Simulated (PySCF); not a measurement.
Vertical excitations of a molecule C4H6BFO from PySCF with TDDFT-LC-ωPBE/def2-SVPD, as energy in eV (oscillator strength): 4.77 (0.182), 5.57 (0.001), 5.88 (0.000), 6.44 (0.013), 7.19 (0.014), 7.40 (0.149), 7.91 (0.000), 8.30 (0.212), 8.31 (0.000), 8.62 (0.001). Lowest triplet (TDA): 2.74 eV. Geometry optimised at B3LYP-D3(BJ)/def2-SVP. The values are those of a single conformer.

Question: Which structure fits?
A. CB1CO/C1=C\F
B. C=CB1OC[C@H]1F
C. OB1CC=C[C@H]1F
D. C#CCB(F)CO

Answer: A, CB1CO/C1=C\F
